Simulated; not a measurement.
Reactions of BBrClHS, SMILES `SB(Cl)Br`.

Isolated molecules relaxed with PBE0-D4/def2-TZVP; ΔE leaves out vibrations. CCSD(T)/CBS is the MP2 limit (def2-TZVPP, def2-QZVPP) plus CCSD(T) − MP2 in def2-TZVPP, frozen cores. This one scheme is used for every species. DFT in def2-TZVPP. For Br, Ga, Ge outer-core shells are correlated without core-valence functions, which leaves a few kJ/mol of doubt a bond. Scalar relativity is left out up to krypton. One conformer a species, not always the lowest.

```json
{"reaction": "`SB(Cl)Br` + `[CH3][Ge][Br]` → `CB(S)Br` + `[Cl][Ge][Br]`", "HF/CBS(def2) (kcal/mol)": "-18.9", "MP2/CBS(def2) (kcal/mol)": "-16.1", "r2SCAN-D4 (kcal/mol)": "-18.1", "PBE0-D4 (kcal/mol)": "-17.6", "CCSD(T)/CBS(def2) (kcal/mol)": "-16.5"}
{"reaction": "`SB(Cl)Br` + `C=C[SiH](O)Cl` → `C=CB(S)Cl` + `O[SiH](Cl)Br`", "HF/CBS(def2) (kcal/mol)": "-13.3", "MP2/CBS(def2) (kcal/mol)": "-11.4", "r2SCAN-D4 (kcal/mol)": "-11.9", "PBE0-D4 (kcal/mol)": "-11.7", "CCSD(T)/CBS(def2) (kcal/mol)": "-11.3"}
{"reaction": "`SB(Cl)Br` + `N=C(S)CO` → `SB(S)Br` + `N=C(Cl)CO`", "HF/CBS(def2) (kcal/mol)": "2.8", "MP2/CBS(def2) (kcal/mol)": "2.7", "r2SCAN-D4 (kcal/mol)": "2.2", "PBE0-D4 (kcal/mol)": "1.9", "CCSD(T)/CBS(def2) (kcal/mol)": "2.7"}
{"reaction": "`SB(Cl)Br` + `C=C(F)C(=C)F` → `C=C(F)B(S)Cl` + `C=C(F)Br`", "HF/CBS(def2) (kcal/mol)": "28.3", "MP2/CBS(def2) (kcal/mol)": "27.5", "r2SCAN-D4 (kcal/mol)": "26.7", "PBE0-D4 (kcal/mol)": "26.5", "CCSD(T)/CBS(def2) (kcal/mol)": "26.6"}
{"reaction": "`SB(Cl)Br` + `C[CH2][Al]([F])[Br]` → `CCB(S)Br` + `[F][Al]([Cl])[Br]`", "HF/CBS(def2) (kcal/mol)": "-24.6", "MP2/CBS(def2) (kcal/mol)": "-21.4", "r2SCAN-D4 (kcal/mol)": "-20.2", "PBE0-D4 (kcal/mol)": "-19.6", "CCSD(T)/CBS(def2) (kcal/mol)": "-21.5"}
{"reaction": "`SB(Cl)Br` + `C=[CH][AlH][NH2]` → `NB(S)Br` + `C=[CH][AlH][Cl]`", "HF/CBS(def2) (kcal/mol)": "-31.4", "MP2/CBS(def2) (kcal/mol)": "-26.6", "r2SCAN-D4 (kcal/mol)": "-26.8", "PBE0-D4 (kcal/mol)": "-27.4", "CCSD(T)/CBS(def2) (kcal/mol)": "-26.8"}
{"reaction": "`SB(Cl)Br` + `CC[Si]N` → `CCB(Cl)Br` + `N[Si]S`", "HF/CBS(def2) (kcal/mol)": "-15.8", "MP2/CBS(def2) (kcal/mol)": "-13.0", "r2SCAN-D4 (kcal/mol)": "-13.4", "PBE0-D4 (kcal/mol)": "-13.0", "CCSD(T)/CBS(def2) (kcal/mol)": "-13.0"}
{"reaction": "`SB(Cl)Br` + `CC(C)[O][Ga]([Br])[O][SiH3]` → `CC(C)OB(S)Cl` + `[SiH3][O][Ga]([Br])[Br]`", "HF/CBS(def2) (kcal/mol)": "-37.0", "MP2/CBS(def2) (kcal/mol)": "-28.5", "r2SCAN-D4 (kcal/mol)": "-30.5", "PBE0-D4 (kcal/mol)": "-31.1", "CCSD(T)/CBS(def2) (kcal/mol)": "-29.6"}
{"reaction": "`SB(Cl)Br` + `O[Si](F)(Cl)Br` → `OB(S)Cl` + `F[Si](Cl)(Br)Br`", "HF/CBS(def2) (kcal/mol)": "-8.0", "MP2/CBS(def2) (kcal/mol)": "-6.6", "r2SCAN-D4 (kcal/mol)": "-7.7", "PBE0-D4 (kcal/mol)": "-8.5", "CCSD(T)/CBS(def2) (kcal/mol)": "-7.0"}
```

Largest T1 diagnostic: 0.014, for `N[Si]S`.

Wall-clock times of runs on species here (3 to 18 atoms): PBE0-D4/def2-TZVPP single point (28 runs), 0.9 to 12 s each on 2 to 4 threads, plus one NVIDIA H100 GPU for 2 of the runs; MP2/def2-QZVPP single point (24 runs), 5.5 to 43 s each on 2 to 4 threads, plus one NVIDIA H100 GPU for 3 of the runs; PBE0-D4/def2-TZVP relaxation (28 runs), 9.5 to 98 s each on 2 to 4 threads, plus one NVIDIA H100 GPU for 4 of the runs; PBE0-D4/def2-TZVP vibrational analysis (21 runs), 22 s to 4.2 min each on 2 to 4 threads, plus one NVIDIA H100 GPU for 2 of the runs. They ran on various AMD EPYC, Arm Neoverse and Intel Xeon processors (where recorded). Some hosts and some GPUs were shared with other jobs. The program was a development build.
